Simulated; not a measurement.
Sg4+, configuration [Rn] 5f14 6d2 (the NIST ground configuration). Calculated with a radial shooting solver on a logarithmic mesh with Libxc functionals: scalar-relativistic Kohn-Sham, OLYP, spin-polarised, spherical densities, finite nucleus; open shells are filled with parallel spins first (spin-orbit coupling, left out, can overturn this in heavy ions); Fermi nuclear charge, rms radius 5.97 fm (estimated from 0.836 A^(1/3) + 0.57 fm).

Local quantities along the radius. ELF = 1/(1 + alpha^2) is the electron localisation function; alpha = (tau - tau_W)/tau_unif compares the Pauli kinetic energy density with that of the uniform gas (summed over spins); 4 pi r^2 rho is in e/bohr. tau is taken from the large components.

r (bohr),ELF,alpha,4 pi r^2 rho
0.001187,1.000,0.02137,58.19
0.001382,0.999,0.02428,67.77
0.001622,0.999,0.02815,78.92
0.001888,0.999,0.03289,90.40
0.002198,0.998,0.03907,102.5
0.002559,0.998,0.04729,115.0
0.002979,0.997,0.05845,127.3
0.003495,0.994,0.07496,139.3
0.004069,0.991,0.09756,149.2
0.004737,0.983,0.1307,156.8
0.005515,0.968,0.1804,161.2
0.006472,0.936,0.2616,162.1
0.007534,0.873,0.3818,159.2
0.008771,0.759,0.5634,153.5
0.01021,0.599,0.8183,146.4
0.01189,0.444,1.119,140.4
0.01395,0.349,1.366,138.3
0.01624,0.341,1.389,143.2
0.01891,0.413,1.192,156.0
0.02201,0.541,0.9217,175.2
0.02562,0.666,0.7081,196.4
0.03007,0.741,0.5908,213.4
0.035,0.745,0.5852,217.9
0.04075,0.672,0.6987,208.7
0.04744,0.522,0.9576,190.8
0.05523,0.380,1.278,175.5
0.06481,0.360,1.334,174.6
0.07545,0.479,1.043,190.2
0.08783,0.633,0.7622,209.8
0.1023,0.698,0.6584,214.6
0.119,0.633,0.7610,195.3
0.1397,0.438,1.133,162.1
0.1626,0.330,1.425,143.6
0.1893,0.437,1.134,149.4
0.2204,0.631,0.7648,163.3
0.2566,0.708,0.6416,158.7
0.3011,0.627,0.7708,125.5
0.3505,0.405,1.213,87.36
0.4081,0.289,1.567,65.77
0.4751,0.440,1.129,62.71
0.553,0.620,0.7823,63.81
0.649,0.632,0.7633,57.59
0.7555,0.550,0.9047,45.83
0.8796,0.475,1.050,34.19
1.024,0.470,1.062,25.27
1.202,0.515,0.9704,18.07
1.399,0.536,0.9312,12.28
1.629,0.487,1.026,7.488
1.896,0.368,1.311,4.028
2.207,0.223,1.865,1.924
2.59,0.107,2.894,0.7837
3.015,0.044,4.637,0.2966
3.51,0.015,8.135,0.09728
4.086,0.004,16.82,0.02576
4.757,0.001,43.87,0.005014
5.583,0.000,162.2,0.0005883

On this mesh the ELF has minima near r = 0.016, 0.065, 0.16, 0.41, 1.0 bohr, which separate the shells, and maxima near 0.035 (0.74), 0.10 (0.70), 0.26 (0.71), 0.65 (0.63), 1.4 (0.54).

Self-consistent cycle (total energy in hartree, residual of the potential): 1: -40416.59196, 4e+01; 2: -40457.77472, 2e+01; 3: -40464.33210, 2e+00; 4: -40463.04182, 2e+00; 5: -40463.39228, 3e-01; 6: -40463.42341, 6e-02; 7: -40463.42541, 1e-02; 8: -40463.42547, 3e-03; 9: -40463.42549, 3e-04; 10: -40463.42549, 1e-04; 11: -40463.42549, 2e-06; 12: -40463.42549, 3e-07; 13: -40463.42549, 1e-07; 14: -40463.42549, 9e-09.

Timing: the run behind this took 0.36 s (wall time) on one thread of Arm Neoverse V2. The host was shared with other jobs.
